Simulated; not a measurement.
An input meant for BI₃ (charge 0, singlet).

```yaml
crystal:
  periodic: [false, false, false]
  atoms:
    - {symbol: B, position_ang: [0.000050, 0.000036, 0.000150]}
    - {symbol: I, position_ang: [2.132690, -0.028449, 0.013669]}
    - {symbol: I, position_ang: [-1.041802, 1.861060, -0.017766]}
    - {symbol: I, position_ang: [-1.090937, -1.832647, 0.003937]}
basis:
  gaussian: {orbitals: def2-TZVPP}
magnetization: {spin_polarized: true, initial_magnetization: 1}
hamiltonian: {xc: {name: PBE0}}
scf: {lower_state_search: off}
output: {forces: true}
```

```sh
$ dft run in.yaml --threads 4 --pin off --events-out ev --progress --plain --max-ram 3916MiB
```

Shortened log:

```
Error: a molecule whose nuclei and cores have a total charge of 80 cannot have a net charge of 0 together with 1 unpaired electrons
```

Task: What is wrong with this run?

Result: The number of unpaired electrons doesn't fit the electron count. The input was rejected before any iteration.

Cost: the run behind this (4 atoms in its input) lasted 0.05 s of wall time on 4 threads of Intel Xeon 6975P-C. The host was shared, and the program was a development build.
